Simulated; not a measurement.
Reaction (cleavage of the Si–B bond): `CB[SiH](C)Cl` + `[NH2][AlH2]` → `C[SiH](Cl)[NH][AlH2]` + `BC`

Isolated molecules relaxed with PBE0-D4/def2-TZVP; ΔE leaves out vibrations. CBS: MP2 limit from def2 TZ/QZ plus the TZ coupled-cluster correction, frozen cores. This one scheme is used for every species. DFT in def2-TZVPP. B3LYP here is the variant with VWN-RPA as its local correlation; programs differ in this. Each species was taken in one conformer, which may not be the lowest.

Q: Is it downhill or uphill in electronic energy at CCSD(T)/CBS, and by how much? (An estimate is asked.)

A: Computed: Downhill: ΔE = -89.6 kJ/mol.

Q: What do these levels give: PBE-D4, B3LYP-D4, ωB97X-V, ωB97M-V, PBE, B3LYP, MP2/def2-TZVPP, CCSD/def2-TZVPP, CCSD(T)/def2-TZVPP, MP2/def2-QZVPP, SCS-MP2/def2-QZVPP, HF/CBS(def2)? (Best estimate.)

A: The calculation gave: PBE-D4 -71.1, B3LYP-D4 -86.9, ωB97X-V -86.5, ωB97M-V -91.3, PBE -69.8, B3LYP -84.8, MP2/def2-TZVPP -97.6, CCSD/def2-TZVPP -91.4, CCSD(T)/def2-TZVPP -90.3, MP2/def2-QZVPP -97.6, SCS-MP2/def2-QZVPP -97.7, HF/CBS(def2) -104.4 kJ/mol.

Largest T1 diagnostic among the species: 0.011.

From PBE to PBE0 (25 % exact exchange), in def2-TZVPP and without D4, ΔE moves by −7.6 kJ/mol. In def2-TZVPP, CCSD(T) changes the Hartree–Fock value by +12.8 kJ/mol (the triples alone add +1.0 kJ/mol) and MP2 changes it by +5.5 kJ/mol.

Wall-clock times of runs on species here (6 to 13 atoms): PBE0-D4/def2-TZVPP single point (4 runs), 1.3 to 5.5 s each; B97M-V/def2-TZVPP single point (3 runs), 3.1 to 4.9 s each; PBE0-D4/def2-TZVP relaxation (4 runs), 10 to 54 s each; PBE0-D4/def2-TZVP vibrational analysis (3 runs), 38 to 83 s each. They ran on 2 to 4 threads of AMD EPYC 9R45 or Arm Neoverse V1 (where recorded). Some hosts were shared, so the times are rough. The program was a development build.
